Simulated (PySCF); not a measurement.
The PySCF input:
```python
from pyscf import gto, scf, cc

mol = gto.M(
    atom='''
C     0.001759   -0.000791    0.334463
C     0.008043   -0.003618    1.529031
C    -0.005905    0.002656   -1.122681
H     0.039968    1.030221   -1.479448
H     0.857477   -0.551204   -1.487490
H    -0.920825   -0.468500   -1.477940
''',
    basis='def2-sv(p)',
    charge=0,
    spin=1,
    verbose=4,
)

mf = scf.UHF(mol)
mf = mf.density_fit(auxbasis='def2-universal-jkfit')
mf.kernel()

mycc = cc.CCSD(mf)
mycc.kernel()
et = mycc.ccsd_t()
print('E(CCSD(T)) = %.10f' % (mycc.e_tot + et))
mf.analyze()
```

What does this run give for the MP2 correlation energy, nuclear repulsion energy, number of basis functions, coupled-cluster correlation energy (without the perturbative part)?


```
Quantity                                                                Result
------------------------------------------------------------------  ----------
MP2 correlation energy                                              -0.3254 Eh
nuclear repulsion energy                                            53.4043 Eh
number of basis functions                                                   48
coupled-cluster correlation energy (without the perturbative part)  -0.3629 Eh
```

These values belong to the state on which the SCF converged, which isn't shown to be the lowest.
